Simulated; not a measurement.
Species: Au. Configuration: [Xe] 4f14 5d10 6s1. Calculated with a radial shooting solver on a logarithmic mesh with Libxc functionals: Dirac Kohn-Sham, BLYP, spin-unpolarised, spherical densities, finite nucleus; Fermi nuclear charge, rms radius 5.4371 fm.

Radial electron density D(r) = 4 pi r^2 rho(r):

| r (bohr) | D(r) (e/bohr) |
|---|---|
| 0.000862 | 8.518 |
| 0.001168 | 13.36 |
| 0.001596 | 20.82 |
| 0.002163 | 31.29 |
| 0.002932 | 45.55 |
| 0.003973 | 63.51 |
| 0.005385 | 83.59 |
| 0.007356 | 102.4 |
| 0.00997 | 113.4 |
| 0.01351 | 112.8 |
| 0.01831 | 104.4 |
| 0.02482 | 102.4 |
| 0.03363 | 119.7 |
| 0.04595 | 143.9 |
| 0.06227 | 140.4 |
| 0.0844 | 117.6 |
| 0.1144 | 124.8 |
| 0.155 | 135.3 |
| 0.2118 | 93.62 |
| 0.287 | 76.85 |
| 0.389 | 88.85 |
| 0.5272 | 58.61 |
| 0.7145 | 28.76 |
| 0.9761 | 20.38 |
| 1.323 | 12.88 |
| 1.793 | 6.047 |
| 2.43 | 2.431 |
| 3.293 | 0.8085 |
| 4.499 | 0.1825 |
| 6.097 | 0.02467 |
| 8.263 | 0.001549 |

D(r) has 4 maxima, at r = 0.0114, 0.0518, 0.144, 0.374 bohr, and minima at 0.0224, 0.0929, 0.265 bohr, inside which lie 2.03, 11.07, 29.96 electrons.

Run time: the run behind this took 0.13 s of wall time on one thread (processor not recorded).
